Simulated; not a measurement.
All-electron atom: Pa2+ in [Rn] 5f2 6d1.

All-electron calculation, Dirac Kohn-Sham, PBE, spin-unpolarised, spherical densities, point nucleus; open shells fill j = l - 1/2 first. Program: a radial shooting solver on a logarithmic mesh with Libxc functionals.

Energy parts (Ry):
part                        energy
total                  -54602.7474
kinetic                 66618.2739
electron-nucleus      -140610.2843
Hartree                 20326.9452
exchange-correlation     -937.6822

Orbitals (lengths in bohr, moments of r in powers of bohr):
| orbital | occ. | eigenvalue (Ry) | <r^2> | <1/r> | <r^4> |
|---|---|---|---|---|---|
| 1s1/2 | 2 | -8291.114 | 0.0002695 | 120.7 | 2.070e-07 |
| 2s1/2 | 2 | -1542.652 | 0.003980 | 30.41 | 0.00002828 |
| 2p1/2 | 2 | -1486.629 | 0.002751 | 30.30 | 0.00001625 |
| 2p3/2 | 4 | -1220.004 | 0.003918 | 22.50 | 0.00003017 |
| 3s1/2 | 2 | -388.5436 | 0.02575 | 11.07 | 0.001007 |
| 3p1/2 | 2 | -363.1784 | 0.02317 | 10.96 | 0.0008570 |
| 3p3/2 | 4 | -301.9231 | 0.02932 | 8.902 | 0.001346 |
| 3d3/2 | 4 | -261.7640 | 0.02203 | 8.805 | 0.0008547 |
| 3d5/2 | 6 | -249.2721 | 0.02367 | 8.386 | 0.0009731 |
| 4s1/2 | 2 | -98.91590 | 0.1198 | 4.739 | 0.02059 |
| 4p1/2 | 2 | -87.54345 | 0.1198 | 4.624 | 0.02107 |
| 4p3/2 | 4 | -71.66586 | 0.1476 | 3.916 | 0.03182 |
| 4d3/2 | 4 | -53.55459 | 0.1476 | 3.735 | 0.03371 |
| 4d5/2 | 6 | -50.62768 | 0.1566 | 3.588 | 0.03781 |
| 4f5/2 | 6 | -26.85123 | 0.1518 | 3.315 | 0.04150 |
| 4f7/2 | 8 | -26.09683 | 0.1563 | 3.260 | 0.04390 |
| 5s1/2 | 2 | -22.46674 | 0.5211 | 2.090 | 0.3813 |
| 5p1/2 | 2 | -18.10354 | 0.5690 | 1.976 | 0.4630 |
| 5p3/2 | 4 | -14.41208 | 0.7023 | 1.716 | 0.7065 |
| 5d3/2 | 4 | -8.04761 | 0.9036 | 1.491 | 1.240 |
| 5d5/2 | 6 | -7.50377 | 0.9624 | 1.436 | 1.409 |
| 5f5/2 | 2 | -1.10925 | 2.906 | 0.8769 | 18.67 |
| 5f7/2 | 0 | -1.05659 | 3.088 | 0.8531 | 21.30 |
| 6s1/2 | 2 | -4.26412 | 2.555 | 0.8784 | 9.348 |
| 6p1/2 | 2 | -3.02018 | 3.216 | 0.7758 | 15.24 |
| 6p3/2 | 4 | -2.41802 | 4.132 | 0.6706 | 25.27 |
| 6d3/2 | 1 | -1.04704 | 8.706 | 0.4593 | 122.2 |
| 6d5/2 | 0 | -1.00035 | 9.382 | 0.4409 | 141.4 |

The highest occupied level is 6d3/2 at -14.246 eV. The configuration is held as typed, so some empty levels lie below it. For comparison, the ionisation energy in NIST's Atomic Spectra Database is 18.6 eV (semi-empirical). In exact Kohn-Sham theory the highest level is minus the ionisation energy, but local and semilocal functionals leave it too shallow, through self-interaction and a potential that decays too fast; potentials with the right tail come closer. The density falls to 0.001 e/bohr^3 at r = 4.09 bohr. Summed over all electrons, <r^2> = 62.20 bohr^2, which gives a Langevin (diamagnetic) susceptibility term of -49.3 x 10^-6 cm^3/mol.

Beside tabulated values, note that spin-unpolarised runs miss the spin-polarisation part of the exchange energy of open shells.

Timing: the run behind this took 0.31 s (wall time) on one thread (processor not recorded).
